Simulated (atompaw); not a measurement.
## Pseudopotential generation for chromium (Cr): PAW (atompaw), LDA (PW92), non-relativistic.

Input for atompaw 4.2.0.5:

```
Cr 24
LDA-PW loggrid 1500 logderivrange -8 5 326
4 4 3 0 0 0
4 1 0
3 2 4
0 0 0
c
c
v
v
c
v
v
v
2
2.10 1.85 1.85 2.00
n
n
y
1.35
n
custom polynom2 7 10 vanderbiltortho sinc
bessel
1.50
1.60
1.55
2.10
2.10
2.10
PWSCFOUT
UPFDX 0.0125d0 UPFXMIN -7.d0 UPFZMESH 24.d0
END
```

Command:

```bash
atompaw < Cr.input > Cr.log
```

Output (summary file):

```
Completed calculations for Cr (AE)

 Exchange-correlation type: LDA, Perdew-Wang correlation

 Radial integration grid is logarithmic
 r0 =   3.4351539E-04 h =   8.2443693E-03   n =      1500 rmax =   8.0000000E+01

 Non-relativistic calculation

 AEatom converged in  36 iterations
   nz     =  24.00
   delta  =       1.764917329303E-17

 All Electron Orbital energies:
  n  l      occupancy      energy
  1  0      2.0000000E+00 -4.2806039E+02
  2  0      2.0000000E+00 -4.8567907E+01
  3  0      2.0000000E+00 -5.5979282E+00
  4  0      2.0000000E+00 -3.6781279E-01
  2  1      6.0000000E+00 -4.1389147E+01
  3  1      6.0000000E+00 -3.5985873E+00
  4  1      0.0000000E+00 -1.1192583E-01
  3  2      4.0000000E+00 -4.7287174E-01

 Total energy
   Total                    :    -2084.02936450450534

 ---
 Completed calculations for Cr (SC)

 Exchange-correlation type: LDA, Perdew-Wang correlation

 Radial integration grid is logarithmic
 r0 =   3.4351539E-04 h =   8.2443693E-03   n =      1500 rmax =   8.0000000E+01

 Non-relativistic calculation

 SCatom converged in   1 iterations
   nz     =  24.00
   delta  =       4.365167287665E-17

 Valence Electron Orbital energies:
  n  l      occupancy      energy
   3  0      2.0000000E+00 -5.5979282E+00
   4  0      2.0000000E+00 -3.6781279E-01
   3  1      6.0000000E+00 -3.5985873E+00
   4  1      0.0000000E+00 -1.1192583E-01
   3  2      4.0000000E+00 -4.7287174E-01

 Total energy
   Total                    :    -2084.02936450710513
   Valence                  :     -242.32587803793365

 PAW parameters:
       lmax =            2
         rc =    2.1087622875362948
        irc =         1059
   rc_shape =    1.8634212846961240
    rc_vloc =    1.8634212846961240
    rc_core =    2.0069711706933631
   Vloc: truncated form - Vps(r)=A.sin(qr)/r for r<rc
   Projector type: improved polynomial pseudization + Vanderbilt ortho.
   Sinc^2 compensation charge shape zeroed at   1.8634E+00

 Number of basis functions     6
 No.   n  nodes  l      Energy         Cp coeff         Occ
  1    3    2    0   -0.5597928E+01 -0.3116088E+01  0.2000000E+01
  2    4    3    0   -0.3678128E+00 -0.1217794E+03  0.2000000E+01
  3    3    1    1   -0.3598587E+01 -0.5142446E+00  0.6000000E+01
  4    4    2    1   -0.1119258E+00  0.4401646E+02  0.0000000E+00
  5    3    0    2   -0.4728717E+00 -0.7555712E+01  0.4000000E+01
  6  999    1    2    0.1350000E+01  0.3786995E+02  0.0000000E+00

 Eigenvalues of overlap operator (in the basis of projectors):
    1        1.00784300E+00
    2        1.77123007E+00
    3        2.93489385E+00
    4        3.58390942E+01
    5        2.37650615E+02
    6        2.79851423E+02

 Orbital leakage outside PAW augmentation regions
   orb  is_core?  %out_of_sphere
   1 0    T           0.00
   2 0    T           0.00
   3 0    F           0.47
   4 0    F          82.98
   2 1    T           0.00
   3 1    F           1.24
   4 1    F          94.30
   3 2    F          13.39

 Summary of PAW energies
   Total valence energy     :   -242.32585483405995
   Smooth energy            :     37.00515368131671
   One center               :   -279.33100851537665
   Smooth kinetic           :     27.08612565605526
   Vloc energy              :     11.61738984544837
   Smooth exch-corr         :     -8.72351100817664
   One-center xc            :    -83.38248472832095
```

The run took about 0.82 s on one core of a shared server CPU.
